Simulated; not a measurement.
Geometry (Å), basis def2-TZVPD:
```xyz
2

B      0.00000     0.00000    -1.53551
Br     0.00000     0.00000     0.21936
```

Output of a run of the program:

```
Functional definition: PBE0
integrals: 0.02 GiB planned
637 factors; their error is unknown
mean field: 0.34 GiB planned
mean field evaluation 1: about -70679.3121 eV, gradient 2.2e1 eV
mean field evaluation 2: about -70679.7964 eV, gradient 2.3e1 eV
mean field evaluation 4: about -70681.4241 eV, gradient 1.2e0 eV
mean field evaluation 8: about -70681.7527 eV, gradient 5.0e-2 eV
mean field -70681.75274635 eV, -2597.5065036157 hartree, gradient 6.3e-5 eV, S^2 2.004243; 0 other end points of the search recorded, 0 dependent functions left out
reference -70681.75277220 eV, -2597.5065045655 hartree; 20, 18 occupied and 74, 76 virtual orbitals, 637 factors
Total energy: -70681.75277220 eV, -2597.5065045655 hartree
```

Task: Write an input that produces this run.

Result: This is not unique; one that fits is 
Input:
```yaml
crystal:
  periodic: [false, false, false]
  atoms:
    - {symbol: B, position_ang: [-0.00000000, -0.00000000, -1.53551455]}
    - {symbol: Br, position_ang: [0.00000000, 0.00000000, 0.21935922]}
basis:
  gaussian:
    orbitals: def2-TZVPD
hamiltonian:
  xc: {name: PBE0}
total_charge: 2
magnetization: {spin_polarized: true, initial_magnetization: 2}
```
